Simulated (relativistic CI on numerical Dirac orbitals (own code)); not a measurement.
Calculated at this level of theory: Dirac-Coulomb-Breit CI, separate exchange-only KLI orbitals for each configuration, model QED, unscaled Slater integrals (own radial code, finite nucleus).

Configurations in the expansion (outside the closed core 1s2): 2s, 2p, 3s, 3p, 3d, 4s, 4p, 4d, 4f, 5s, 5p, 5d, 5f, 5g, 6s, 6p, 6d. Levels of other configurations are missing.

At this charge energies of transitions that change n are usually good to better than 1 %, and those within a shell (Δn = 0) to a few per cent.

Outline of the computed level scheme of Cm XCIV. Lowest level of each configuration: 2s ²S1/2 at 0.0 eV; 2p ²P°1/2 at 305.5 eV; 3s ²S1/2 at 20941.0 eV; 3p ²P°1/2 at 21018.7 eV; 3d ²D3/2 at 22573.3 eV; 4s ²S1/2 at 28004.4 eV; 4p ²P°1/2 at 28034.9 eV; 4d ²D3/2 at 28682.4 eV; 4f ²F°5/2 at 28844.5 eV.

Some strong electric-dipole decays among the lowest 15 levels: 3d ²D3/2 → 2p ²P°1/2 (5.1e+15 s⁻¹); 3d ²D5/2 → 2p ²P°3/2 (4.9e+15 s⁻¹); 3p ²P°1/2 → 2s ²S1/2 (2.6e+15 s⁻¹); 4d ²D3/2 → 2p ²P°1/2 (1.9e+15 s⁻¹); 4d ²D5/2 → 2p ²P°3/2 (1.6e+15 s⁻¹); 3p ²P°3/2 → 2s ²S1/2 (1.2e+15 s⁻¹); 4f ²F°7/2 → 3d ²D5/2 (1.1e+15 s⁻¹); 4f ²F°5/2 → 3d ²D3/2 (1.1e+15 s⁻¹).

The calculation behind this took 1.1 s of wall time on one thread (processor not recorded).
